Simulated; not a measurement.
Values are calculated unless marked as measured or tabulated.
Ionisation ladder of promethium, from Pm XXIII to Pm XLIV. Each ion is in the ground configuration listed by NIST, and IE = E(next ion) - E(this ion). Level of theory: non-relativistic Kohn-Sham, PBE, spin-polarised, spherical densities, point nucleus; open shells are filled with parallel spins first (spin-orbit coupling, left out, can overturn this in heavy ions); relativity is left out, which matters for an element this heavy (a radial shooting solver on a logarithmic mesh with Libxc functionals).

species         configuration  IE, Delta-SCF (eV)  -e(HOMO) (eV)     HOMO  <r> HOMO (bohr)  IE, NIST (eV)       kind  error (eV)
Pm XXIII             [Kr] 4d3              691.68         672.88    4d up            0.588            689     theory        +2.7
Pm XXIV              [Kr] 4d2              729.57         710.55    4d up            0.582            730     theory        -0.4
Pm XXV               [Kr] 4d1              767.86         748.66    4d up            0.576            767     theory        +0.9
Pm XXVI                  [Kr]              913.17         893.97       4p            0.570            916     theory        -2.8
Pm XXVII    [Ar] 3d10 4s2 4p5              951.51         932.37  4p down            0.566            956     theory        -4.5
Pm XXVIII   [Ar] 3d10 4s2 4p4              989.54         970.59  4p down            0.561            998     theory        -8.5
Pm XXIX     [Ar] 3d10 4s2 4p3              1039.3         1019.4    4p up            0.556           1040     theory        -0.7
Pm XXX      [Ar] 3d10 4s2 4p2              1079.0         1059.2    4p up            0.552           1113     theory       -34.0
Pm XXXI     [Ar] 3d10 4s2 4p1              1118.3         1098.7    4p up            0.548           1158     theory       -39.7
Pm XXXII        [Ar] 3d10 4s2              1218.0         1198.5       4s            0.544           1261     theory       -43.0
Pm XXXIII       [Ar] 3d10 4s1              1262.1         1242.4    4s up            0.541           1309  semi-emp.       -46.6
Pm XXXIV            [Ar] 3d10              2262.7         2215.3       3d            0.230           2251     theory       +11.7
Pm XXXV              [Ar] 3d9              2358.3         2310.3  3d down            0.228           2344     theory       +14.3
Pm XXXVI             [Ar] 3d8              2454.9         2406.4  3d down            0.225           2443     theory       +11.9
Pm XXXVII            [Ar] 3d7              2552.5         2503.5  3d down            0.223           2549     theory        +3.5
Pm XXXVIII           [Ar] 3d6              2650.9         2601.6  3d down            0.221           2652     theory        -1.1
Pm XXXIX             [Ar] 3d5              2779.4         2728.1    3d up            0.218           2755     theory       +24.4
Pm XL                [Ar] 3d4              2882.8         2830.9    3d up            0.216           2892     theory        -9.2
Pm XLI               [Ar] 3d3              2987.2         2934.8    3d up            0.214           2997     theory        -9.8
Pm XLII              [Ar] 3d2              3092.5         3039.7    3d up            0.213           3112     theory       -19.5
Pm XLIII             [Ar] 3d1              3198.5         3145.4    3d up            0.211           3219     theory       -20.5
Pm XLIV                  [Ar]              3490.9         3444.9       3p            0.241           3519     theory       -28.1

Reference values: NIST Atomic Spectra Database (exp. = measured, semi-emp. = semi-empirical, theory = theoretical value adopted there). Errors are taken from the NIST values before rounding. The ionisation energy per charge of the ion left behind rises most, in proportion, at Pm XXXIV ([Ar] 3d10), from 38.245 to 66.551 eV. Relativity is left out here, which matters for elements this heavy. Open shells are spherical and high-spin; term and fine-structure splittings are not resolved.

Timing: 23 timed runs behind this took 0.08 to 0.14 s of wall time each (median 0.11 s), on one thread (processor not recorded).
